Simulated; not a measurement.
Reactions of C$_{2}$H$_{7}$BClN (`CC(Cl)BN`).

Computed with an electronic-structure code on PBE0-D4/def2-TZVP structures; ΔE is electronic, products minus reactants. CCSD(T)/CBS adds triple-zeta CCSD(T) − MP2 to the extrapolated MP2 energy (def2 sets, frozen cores). This one scheme is used for every species. Double bonds are as drawn, so ΔE can hold a change between cis and trans. Functionals use def2-TZVPP. Elements past krypton have def2 core potentials. For Ge, In outer-core shells are correlated without core-valence functions, which leaves a few kJ/mol of doubt a bond. Scalar relativity is left out up to krypton. One conformer a species, not always the lowest. Close contacts that the SMILES don't draw, and that count in the energies: Cl···B 2.30 Å in `CBC(C)Cl`; Cl···B 2.13 Å in `BC(C)Cl`.

| reaction | CCSD(T)/CBS(def2) (kcal/mol) |
| --- | --- |
| `CC(Cl)BN` + `C=CC(C)=O` → `CBC(C)Cl` + `C=CC(N)=O` | ? |
| `CC(Cl)BN` + H–F → `NBF` + `CCCl` | -31.2 |
| `CC(Cl)BN` + `BOCF` → `NBOCF` + `BC(C)Cl` | 2.5 |
| `CC(Cl)BN` + `CBN` → `CBNBN` + `CCCl` | -18.1 |
| `CC(Cl)BN` + `NC[SiH3]` → `NBC(N)[SiH3]` + `CCCl` | -1.5 |
| `CC(Cl)BN` + `COC[SiH2]F` → `NBOC[SiH2]F` + `CC(C)Cl` | ? |
| `CC(Cl)BN` + `[CH3][InH][Cl]` → `BC(C)Cl` + `[CH3][In]([NH2])[Cl]` | 26.8 |
| `CC(Cl)BN` + `O/C=C/BF` → `NBBF` + `CC(Cl)/C=C/O` | 26.9 |
| `CC(Cl)BN` + `C[O][GeH3]` → `N[BH][GeH3]` + `COC(C)Cl` | ? |
| `CC(Cl)BN` + GeH₄ → `C[CH](Cl)[GeH3]` + `BN` | 4.8 |

Q: Fill in the missing values. (Best estimate.)

A: the program gave: `CC(Cl)BN` + `C=CC(C)=O` → `CBC(C)Cl` + `C=CC(N)=O`: +21.3 kcal/mol; `CC(Cl)BN` + `COC[SiH2]F` → `NBOC[SiH2]F` + `CC(C)Cl`: -42.2 kcal/mol; `CC(Cl)BN` + `C[O][GeH3]` → `N[BH][GeH3]` + `COC(C)Cl`: +15.6 kcal/mol.

Largest T1 diagnostic: 0.015, for `C=CC(N)=O`.

Wall-clock times of runs on species here (2 to 14 atoms): PBE0-D4/def2-TZVPP single point (28 runs), 0.15 to 7 s each on 2 to 4 threads, plus one NVIDIA H100 GPU for 2 of the runs; PBE0-D4/def2-TZVP vibrational analysis (21 runs), 1.2 s to 4.3 min each on 2 to 4 threads. They ran on various AMD EPYC, Arm Neoverse and Intel Xeon processors (where recorded). Some hosts and some GPUs were shared with other jobs. The program was a development build.
